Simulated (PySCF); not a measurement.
## Heavy-atom effects in 2-bromotetrafluoroethyl trifluorovinyl ether (SMILES O(C(=C(F)F)F)C(F)(F)C(F)(F)Br)

Atoms are numbered as in `[F:1][C:2]([F:3])=[C:4]([F:5])[O:6][C:7]([F:8])([F:9])[C:10]([F:11])([F:12])[Br:13]`.

Level of theory for the GIAO shieldings: PBE0/pcJ-1 (dyall-v2z on Br), no solvent, finite nuclei, structure from PBE0-D3(BJ)/def2-SVP (PySCF integrals, density fitting).

Equivalent atoms are averaged.

Isotropic shieldings, without relativity:
| atoms | σ (ppm) |
| --- | --- |
| Br13 | 1833 |
| F1 | 293.7 |
| F3 | 300.7 |
| F5 | 320.6 |
| F8/F9 | 282.2 |
| F11/F12 | 256.1 |
| O6 | 184.4 |
| C2 | 27.1 |
| C4 | 47.7 |
| C7 | 62.2 |
| C10 | 47.9 |

**Question.** How do these values change with scalar relativity and with spin–orbit coupling?

**Answer.** 
```json
{"atoms": "Br13", "place against the nearest atom past Zn": "itself", "scalar change": "-33", "spin change": "+336", "σ, full (ppm)": "2136"}
{"atoms": "F1", "place against the nearest atom past Zn": "6 bonds away", "scalar change": "-0.4", "spin change": "+5.0", "σ, full (ppm)": "298.3"}
{"atoms": "F3", "place against the nearest atom past Zn": "6 bonds away", "scalar change": "-0.4", "spin change": "+4.9", "σ, full (ppm)": "305.2"}
{"atoms": "F5", "place against the nearest atom past Zn": "5 bonds away", "scalar change": "-0.4", "spin change": "+4.9", "σ, full (ppm)": "325.1"}
{"atoms": "F8/F9", "place against the nearest atom past Zn": "3 bonds away", "scalar change": "-0.6", "spin change": "+5.2", "σ, full (ppm)": "286.7"}
{"atoms": "F11/F12", "place against the nearest atom past Zn": "2 bonds away", "scalar change": "-1.0", "spin change": "+6.0", "σ, full (ppm)": "261.0"}
{"atoms": "O6", "place against the nearest atom past Zn": "3 bonds away", "scalar change": "-0.6", "spin change": "+3.5", "σ, full (ppm)": "187.3"}
{"atoms": "C2", "place against the nearest atom past Zn": "5 bonds away", "scalar change": "-0.2", "spin change": "+2.2", "σ, full (ppm)": "29.1"}
{"atoms": "C4", "place against the nearest atom past Zn": "4 bonds away", "scalar change": "-0.2", "spin change": "+1.9", "σ, full (ppm)": "49.4"}
{"atoms": "C7", "place against the nearest atom past Zn": "2 bonds away", "scalar change": "-0.2", "spin change": "+3.1", "σ, full (ppm)": "65.2"}
{"atoms": "C10", "place against the nearest atom past Zn": "bonded", "scalar change": "-0.8", "spin change": "+20.2", "σ, full (ppm)": "67.2"}
```

Scalar change: spin-free X2C less non-relativistic. Spin change: spin–orbit X2C less spin-free X2C; at a heavy nucleus it also holds the spin-dependent field terms, which shield all compounds of the element alike (a few ppm at F already). Among H and C the largest spin change is at C10 (bonded): shielded by 20.2 ppm, so its chemical shift falls against a spin-free estimate.

**Question.** How much does spin–orbit coupling lower the total energy, and what happens to the HOMO–LUMO gap?

**Answer.** With screened-nuclear spin–orbit coupling the energy falls by 2.1 eV, nearly all of it in the cores of the heavy atoms; the gap stays at 6.95 eV.

Timing: 3 timed runs behind this (PBE0/pcJ-1 Br:dyall-v2z NMR shielding; inputs of 13 atoms) needed 5.4 to 14 min of wall time each, on 1 to 2 threads of Arm Neoverse V1. The hosts were shared with other jobs, which can slow a run.
